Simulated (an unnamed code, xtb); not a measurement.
# Ligand exchange: C2H11NSi3 + C3H8O → C2H10OSi3 + C3H9N

Species: C2H11NSi3 `C=C[Si](N)([SiH3])[SiH3]`, singlet; C3H8O (1-propanol) `CCCO`, singlet; C2H10OSi3 `C=C[Si](O)([SiH3])[SiH3]`, singlet; C3H9N (propylamine) `CCCN`, singlet. The partners trade NH2 for OH: Si–NH2 and C–OH bonds give way to Si–OH and C–NH2.

Shapes, held fixed at every level: PBE0-D4/def2-TZVP. Flexible molecules stand in one conformer, not always the lowest. Programs: unnamed code, xtb 6.7.1. Electronic energies: no zero-point or thermal term.

(1) Estimate ΔE of this reaction.

## Answers

(1) The highest level, CCSD(T)/CBS estimate, gives ΔE = -47.4 kJ/mol; the levels span -47.5 to -38.5. The column of differences is taken from that level and isn't an error. No measured value is set beside it here. The CBS estimate extrapolates MP2 from def2-TZVPP and def2-QZVPP and adds CCSD(T) − MP2 in the triple-zeta set, cores frozen.

```
               level                    kind  ΔE (kJ/mol)  less CCSD(T)/CBS estimate
            GFN0-xTB          semi-empirical        -38.5                       +8.9
   PBE-D4/def2-TZVPP                     GGA        -44.6                       +2.8
 B3LYP-D4/def2-TZVPP           global hybrid        -45.9                       +1.5
  PBE0-D4/def2-TZVPP           global hybrid        -44.4                       +3.0
  wB97M-V/def2-TZVPP  range-separated hybrid        -45.6                       +1.8
  wB97X-V/def2-TZVPP  range-separated hybrid        -45.6                       +1.8
  CCSD(T)/def2-TZVPP   coupled cluster or CI        -47.5                       -0.1
CCSD(T)/CBS estimate   coupled cluster or CI        -47.4                        0.0
```
